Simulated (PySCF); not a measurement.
Job file and geometry (Å, from GFN2-xTB) of an NMR shielding run on `S=C(CC1CC1)[Se][GeH3]`, C₅H₁₀GeSSe, PySCF 2.14.0, density-fitted response routines, GIAO PBE0/pcSseg-1 NMR shielding, non-relativistic, gas phase; density fitting, a coarse starting grid and PySCF grid level 2 are the driver's defaults:

```
$ OMP_NUM_THREADS=1 python probes_run.py task.json out

{"job": {"kind": "nmr", "xc": "PBE0", "basis": "pcSseg-1"}, "charge": 0, "multiplicity": 1}
S      1.244103     1.493384    -1.057299
C      0.888821    -0.025427    -0.582042
C     -0.353510    -0.725251    -1.023848
C     -1.352579    -0.751300     0.120306
C     -2.072622     0.509097     0.489130
C     -2.816193    -0.612932    -0.168265
Se     1.991885    -0.979644     0.627536
Ge     3.532642     0.764903     0.904789
H     -0.117475    -1.752785    -1.320958
H     -0.778800    -0.192252    -1.875746
H     -1.056606    -1.412734     0.927870
H     -2.256201     0.709378     1.533541
H     -1.865340     1.395228    -0.091551
H     -3.510826    -1.189116     0.423639
H     -3.120339    -0.488532    -1.196266
H      4.229032     1.065848    -0.383283
H      4.531663     0.224875     1.893171
H      2.873586     1.973575     1.487643
```

Question: Write the output of this run.

Answer: 
```
coarse grid: 71688 points
cycle   1  E = -5071.7376179449  dE = -5.758e-01  |g| = 1.128e+00  |ddm| = 4.263e+00
cycle   2  E = -5071.6523014114  dE =  8.532e-02  |g| = 1.121e+00  |ddm| = 1.403e+00
cycle   3  E = -5071.7941332229  dE = -1.418e-01  |g| = 3.537e-01  |ddm| = 1.304e+00
cycle   4  E = -5071.8250927678  dE = -3.096e-02  |g| = 1.460e-01  |ddm| = 5.851e-01
cycle   5  E = -5071.8300523642  dE = -4.960e-03  |g| = 1.971e-02  |ddm| = 1.569e-01
cycle   6  E = -5071.8301349546  dE = -8.259e-05  |g| = 8.357e-03  |ddm| = 3.930e-02
cycle   7  E = -5071.8301562042  dE = -2.125e-05  |g| = 2.701e-03  |ddm| = 1.404e-02
cycle   8  E = -5071.8301574125  dE = -1.208e-06  |g| = 4.377e-04  |ddm| = 3.109e-03
final grid: 147624 points
cycle   9  E = -5071.8301492706  dE = -5.513e-08  |g| = 6.166e-04  |ddm| = 2.367e-03
cycle  10  E = -5071.8301491615  dE =  1.091e-07  |g| = 9.139e-04  |ddm| = 1.488e-03
cycle  11  E = -5071.8301493620  dE = -2.005e-07  |g| = 1.143e-04  |ddm| = 8.797e-04
cycle  12  E = -5071.8301493654  dE = -3.372e-09  |g| = 2.533e-05  |ddm| = 1.355e-04
cycle  13  E = -5071.8301493655  dE = -1.601e-10  |g| = 7.143e-06  |ddm| = 3.817e-05
converged SCF energy = -5071.8301493655

GIAO shielding tensors (ppm)
atom      isotropic    diamagn.    paramagn.     s11        s22        s33       span
  0 S     -385.589    1059.257   -1444.846  -1285.189   -293.404    421.825   1707.013
  1 C      -89.893     261.532    -351.426   -239.054   -153.316    122.690    361.744
  2 C      122.528     246.438    -123.910     93.600    117.994    155.989     62.388
  3 C      167.844     247.763     -79.919    137.019    154.630    211.883     74.865
  4 C      181.911     249.285     -67.374    149.180    179.677    216.876     67.696
  5 C      177.743     256.871     -79.128    147.699    175.996    209.533     61.834
  6 Se    1167.929    3000.265   -1832.336    177.093   1029.330   2297.364   2120.271
  7 Ge    1541.814    2754.476   -1212.662   1400.009   1589.730   1635.703    235.694
  8 H       27.569      30.264      -2.695     23.748     28.619     30.340      6.592
  9 H       29.352      32.075      -2.723     24.695     30.210     33.151      8.456
 10 H       30.293      31.569      -1.277     22.947     30.103     37.828     14.881
 11 H       31.268      30.394       0.873     26.186     26.520     41.097     14.911
 12 H       31.300      31.112       0.188     25.649     28.851     39.398     13.749
 13 H       31.021      30.278       0.743     24.976     26.649     41.439     16.463
 14 H       31.429      31.475      -0.046     25.372     28.941     39.975     14.604
 15 H       27.217      28.974      -1.757     20.134     22.061     39.455     19.321
 16 H       27.220      27.930      -0.710     20.336     21.455     39.869     19.534
 17 H       27.214      28.800      -1.585     20.025     22.683     38.935     18.910
```

Relativistic effects, spin–orbit coupling among them, are left out; they matter for Ge, Se and for the light atoms bonded to it.

Size and cost of the density-fitted run: 241 basis functions, 2.3 min wall time on 1 thread of an Arm Neoverse N1, shared host; peak memory 1.1 GiB.
